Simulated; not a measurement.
Results of a calculation; reference values are marked as such.
Question: Po70+, 14 electrons, occupied as [Ne] 3s2 3p2 (the NIST ground configuration). Level of theory: Dirac Kohn-Sham, PBE, spin-unpolarised, spherical densities, finite nucleus; open shells fill j = l - 1/2 first; Fermi nuclear charge, rms radius 5.5628 fm (a radial shooting solver on a logarithmic mesh with Libxc functionals).

Spin-orbit splittings of the eigenvalues, e(l+1/2) - e(l-1/2), with zeta = 2 splitting/(2l+1) and mean radii in bohr:

| shell | occ. | splitting (eV) | zeta (eV) | <r> j=l-1/2 | <r> j=l+1/2 |
|---|---|---|---|---|---|
| 2p | 6 | ? | ? | 0.05227 | 0.06113 |
| 3p | 2 | 679.4 | 452.9 | 0.1456 | 0.1588 |

Estimate the 2p splitting.

Answer: 2517 eV (zeta = 1678 eV).

Run time: the calculation behind this took 0.06 s of wall time on one thread (processor not recorded).
